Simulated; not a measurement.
All-electron atom: Cu IV in [Ar] 3d8 (the NIST ground configuration). Method: scalar-relativistic Kohn-Sham, PBE, spin-polarised, spherical densities, finite nucleus; open shells are filled with parallel spins first; Fermi nuclear charge, rms radius 3.8823 fm; computed with a radial shooting solver on a logarithmic mesh with Libxc functionals.

Unscreened Slater integrals over Kohn-Sham orbitals (cm^-1). They are taken over the spin-up orbitals.

\begin{tabular}{lr}
integral & value \\ \hline
F0(3d,3d) & 238610 \\
F2(3d,3d) & 110950 \\
F4(3d,3d) & 69129 \\
F0(3d,3p) & 252380 \\
F2(3d,3p) & 119610 \\
G1(3d,3p) & 147510 \\
G3(3d,3p) & 89796 \\
F0(3d,3s) & 257090 \\
G2(3d,3s) & 112200 \\
F0(3p,3p) & 269720 \\
F2(3p,3p) & 134870 \\
F0(3p,3s) & 274890 \\
G1(3p,3s) & 181980 \\
F0(3s,3s) & 280540 \\
\end{tabular}

Derived for the open shells (J is the average intra-shell exchange parameter used in DFT+U). 3d: Racah B = F2/49 - 5 F4/441 = 1481 cm^-1, C = 35 F4/441 = 5486 cm^-1, C/B = 3.71, F4/F2 = 0.623, J = (F2 + F4)/14 = 12860 cm^-1.

Time and hardware: the run behind this needed 0.2 s of wall time on one thread of Arm Neoverse N1. The host was shared with other jobs.
